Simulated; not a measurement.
Total energies of GaMe2(PH2) (C₂H₈GaP) from the program at PBE0-D4/def2-TZVP, gas phase (1 Eh = 27.2114 eV = 2625.5 kJ/mol). The reference geometry is relaxed at PBE0-D4/def2-SVP.

```xyz
12

Ga   -0.103   -0.057    0.097
C     1.660    0.391    0.858
H     2.360   -0.455    0.760
H     1.551    0.594    1.936
H     2.109    1.278    0.386
C    -1.063    1.165   -1.116
H    -0.445    1.378   -2.003
H    -1.236    2.129   -0.608
H    -2.032    0.769   -1.451
P    -1.159   -1.998    0.832
H    -1.650   -2.373   -0.456
H     0.008   -2.821    0.765
```

```csv
state,geometry,energy (Eh)
charge 0 singlet,reference,-2346.81005
charge 1 doublet,reference,-2346.48914
free Ga atom (doublet),–,-1924.55212
free C atom (triplet),–,-37.80537
free H atom (doublet),–,-0.50104
free P atom (quartet),–,-341.13505
```

(1) Work out the vertical ionisation energy to the doublet.

(2) What is the binding energy per atom against free atoms?

(1) E(charge 1 doublet) − E(charge 0 singlet) = -2346.48914 − (-2346.81005) = 0.32091 Eh = 8.73 eV. For comparison, −ε of the highest occupied level is 6.79 eV at this level, 1.94 eV less.

(2) Atoms: 1 × (-1924.55212) + 2 × (-37.80537) + 8 × (-0.50104) + 1 × (-341.13505) = -2345.30623 Eh. Binding: -2345.30623 − (-2346.81005) = 1.50382 Eh = 40.92 eV, or 3.41 eV for each of 12 atoms (no zero-point energy, no counterpoise term).

Run times: of two timed runs behind this (PBE0-D4/def2-TZVP single point; inputs of 12 atoms), the shorter took 2.6 s of wall time and the longer 5.5 s, on 4 threads of Arm Neoverse V2. Launch command: `dft run in.yaml --threads 4 --pin off --events-out ev --progress --plain --max-ram 3916MiB`. The hosts were shared, so the times are rough. The program was a development build.
